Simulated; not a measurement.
A geometry optimisation was started from the structure below. [TeH3]+, start shape: T-shaped.

```xyz
4

Te    -0.4341     0.0000     0.0000
H     -0.4341     0.0000     1.7365
H     -0.4341     0.0000    -1.7365
H      1.3024     0.0000     0.0000
```
Charge +1, spin multiplicity 1.

The numbers are results of frozen-core MP2/def2-TZVP with def2 ECPs, restricted as run, not measurements.

After 7 energy evaluations the energy has fallen by 34.0 kcal/mol and the intended bonds are there, in a shape that is trigonal planar. The end point (D3h): first-order saddle, 1098i cm⁻¹. The lowest imaginary mode moves mainly H2, H3, H4.
Displaced along the imaginary mode, the structure relaxes by a further 44.0 kcal/mol and now the bonds are those of the previous point, in a shape that is pyramidal, angles summing to 274° (now against before: sorted bond angles differing by up to 29°). The end point (C3v): minimum.

Final geometry:
Bonds (Å): Te1–H2 1.647, Te1–H3 1.647, Te1–H4 1.647; angles (°): H2–Te1–H3 91.4, H2–Te1–H4 91.4, H3–Te1–H4 91.4.

Bonds are judged by distance (1.2 times the sum of covalent radii, 1.32 for bridging hydrogen, 1.5 where pieces are held stiffly; atoms across a flat four-ring of two O, N, S or halogen bridges, and doubly bridged s-block atoms, are not joined).
